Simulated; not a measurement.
V IV, 20 electrons, occupied as [Ne] 3s1 3p6 3d2 4s1 (not the ground configuration). Calculated with a radial shooting solver on a logarithmic mesh with Libxc functionals: scalar-relativistic Kohn-Sham, r2SCAN, spin-polarised, spherical densities, finite nucleus; open shells are filled with parallel spins first; meta-GGA in the generalised Kohn-Sham scheme; Fermi nuclear charge, rms radius 3.6002 fm.

Unscreened Slater integrals over Kohn-Sham orbitals (eV). They are taken over the spin-up orbitals.

\begin{tabular}{lr}
integral & value \\ \hline
F0(4s,4s) & 10.190 \\
F0(4s,3d) & 12.600 \\
G2(4s,3d) & 1.5221 \\
F0(4s,3p) & 12.802 \\
G1(4s,3p) & 1.0302 \\
F0(4s,3s) & 12.877 \\
G0(4s,3s) & 0.74261 \\
F0(3d,3d) & 22.885 \\
F2(3d,3d) & 10.999 \\
F4(3d,3d) & 6.9309 \\
F0(3d,3p) & 23.998 \\
F2(3d,3p) & 11.674 \\
G1(3d,3p) & 14.419 \\
G3(3d,3p) & 8.8644 \\
F0(3d,3s) & 24.544 \\
G2(3d,3s) & 11.114 \\
F0(3p,3p) & 25.402 \\
F2(3p,3p) & 12.854 \\
F0(3p,3s) & 25.993 \\
G1(3p,3s) & 17.343 \\
F0(3s,3s) & 26.641 \\
\end{tabular}

Derived for the open shells (J is the average intra-shell exchange parameter used in DFT+U). 3d: Racah B = F2/49 - 5 F4/441 = 0.1459 eV, C = 35 F4/441 = 0.5501 eV, C/B = 3.77, F4/F2 = 0.630, J = (F2 + F4)/14 = 1.281 eV.

Timing: the calculation behind this took 0.12 s (wall time) on one thread (processor not recorded).
